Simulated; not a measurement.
Consider the redistribution: `CCB(F)CC` + `[CH3][AlH][CH3]` → `CCB(C)F` + `C[CH2][AlH][CH3]`.

Calculated with an electronic-structure code (gas phase, PBE0-D4/def2-TZVP geometries, no zero-point term in ΔE). CCSD(T)/CBS is the MP2 limit (def2-TZVPP, def2-QZVPP) plus CCSD(T) − MP2 in def2-TZVPP, frozen cores. DFT in def2-TZVPP. Each species was taken in one conformer, which may not be the lowest.

Problem. Is it downhill or uphill in electronic energy at CCSD(T)/CBS, and by how much? (Best estimate.)

Solution. Computed: Uphill: ΔE = +0.08 eV.

Problem. What do these levels give: BLYP-D4, ωB97X-V, r2SCAN, CCSD(T)/def2-SVP, CCSD/def2-TZVPP, MP2/CBS(def2)? (An estimate is asked.)

Solution. The calculation gave: BLYP-D4 0.06, ωB97X-V 0.08, r2SCAN 0.07, CCSD(T)/def2-SVP 0.07, CCSD/def2-TZVPP 0.08, MP2/CBS(def2) 0.08 eV.

Largest T1 diagnostic among the species: 0.011.

Leaving LDA and LC-ωPBE aside and taking each functional with its dispersion term where it has one, the values, not all of them listed here, spread over 0.02 eV, from BLYP-D4 to B97M-V.

Wall-clock times of runs on species here (10 to 16 atoms): BLYP-D4/def2-TZVPP single point (4 runs), 1.6 to 2.2 s each; PBE0-D4/def2-TZVP vibrational analysis (4 runs), 90 s to 3.4 min each. They ran on 2 to 4 threads of various Intel Xeon processors (where recorded). Some hosts were shared with other jobs. The program was a development build.
